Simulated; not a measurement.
Program: an electronic-structure code. Geometries: PBE0-D4/def2-TZVP. ΔE: electronic, gas phase. CCSD(T)/CBS adds triple-zeta CCSD(T) − MP2 to the extrapolated MP2 energy (def2 sets, frozen cores). This one scheme is used for every species. Double bonds are as drawn, so ΔE can hold a change between cis and trans. Functionals use def2-TZVPP. One conformer a species, not always the lowest.

`C/C(F)=C/C(F)F` + H₂ → `C/C=C/C(F)F` + H–F  (hydrogenolysis of a C–F bond)

CCSD(T)/CBS gives -86.3 kJ/mol.

Another level gave -68.7 kJ/mol. Which?
A. PBE0-D4/def2-TZVPP
B. revPBE/def2-TZVPP
C. CCSD/def2-TZVPP
D. BLYP-D4/def2-TZVPP

B. revPBE -68.7, PBE0-D4 -74.7, CCSD/def2-TZVPP -86.0, BLYP-D4 -63.2 kJ/mol.

What do rigid-rotor, harmonic-oscillator terms from PBE0-D4/def2-TZVP frequencies (298.15 K, 1 bar) make of the CCSD(T)/CBS value? (Best estimate.)

The calculation gave: ΔZPE = +18.3 kJ/mol, ΔH = -69.8 kJ/mol, ΔS = 22 J/(mol·K), ΔG = -76.4 kJ/mol. Modes under 50 cm⁻¹ make the entropy rough.

Largest T1 diagnostic among the species: 0.012.

At CCSD(T), def2-SVP lies +16.2 kJ/mol from the extrapolated value and def2-TZVPP +3.7 kJ/mol. From BLYP to BHLYP (50 % exact exchange), in def2-TZVPP and without D4, ΔE moves by −13.5 kJ/mol. Leaving LDA and LC-ωPBE aside and taking each functional with its dispersion term where it has one, the values, not all of them listed here, spread over 19.5 kJ/mol, from PBE-QIDH to BLYP-D4. LDA lies +6.5 kJ/mol from PBE without D4.

CCSD(T)/CBS has its own doubt, a few kJ/mol and more with outer-core shells, so smaller differences from it don't rank the levels.

Wall-clock times of runs on species here (2 to 12 atoms): BLYP-D4/def2-TZVPP single point (4 runs), 0.1 to 2.3 s each on 2 to 4 threads; LC-wPBE/def2-TZVPP single point (2 runs), 2.8 s each on 4 threads; PBE0-D4/def2-TZVP relaxation (4 runs), 0.15 to 31 s each on 2 to 4 threads; CCSD(T)/def2-TZVPP single point (4 runs), 0.1 s to 10 min each on 2 to 4 threads. They ran on Arm Neoverse V1 or Arm Neoverse V2 (where recorded). Some hosts were shared, and the program was a development build.
